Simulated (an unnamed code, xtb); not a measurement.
One start relaxed at several levels (xtb for GFN2-xTB, else the unnamed code in def2-TZVPD; correlated levels with the program's default frozen cores; the unnamed code runs restricted): [MgH3]−, start shape: trigonal planar.

```xyz
4

Mg     0.0000     0.0000     0.0000
H     -0.0931     1.2985    -1.1919
H     -1.4050    -0.3859     0.9963
H      1.4981    -0.9126     0.1956
```
Charge -1, spin multiplicity 1.

Bonds are judged by distance (1.2 times the sum of covalent radii, 1.32 for bridging hydrogen, 1.5 where pieces are held stiffly; atoms across a flat four-ring of two O, N, S or halogen bridges, and doubly bridged s-block atoms, are not joined).

| level | first stationary point | lowering from it (kcal/mol) | final structure | point group | Mg–H bonds (Å) | lowest mode (cm⁻¹) | rough cost (core-s, shared machine) |
|---|---|---|---|---|---|---|---|
| GFN2-xTB | minimum | 0.0 | same bonds, trigonal planar | D3h | 1.782 | 405 | - |
| HF | minimum | 0.0 | same bonds, trigonal planar | D3h | 1.816 | 580 | 2 |
| r2SCAN | minimum | 0.0 | same bonds, trigonal planar | D3h | 1.809 | 546 | 5 |
| MP2 | minimum | 0.0 | same bonds, trigonal planar | D3h | 1.799 | 568 | 4 |
| CCSD(T) | minimum | 0.0 | same bonds, trigonal planar | D3h | ___ | ___ | 30 |

**Question.** Estimate the withheld CCSD(T) entries.

**Answer.** 
- CCSD(T), Mg–H bonds (Å): 1.804
- CCSD(T), lowest mode (cm⁻¹): 555

MP2, CCSD(T): Frozen core orbitals: 1, fewer than the noble-gas cores hold.
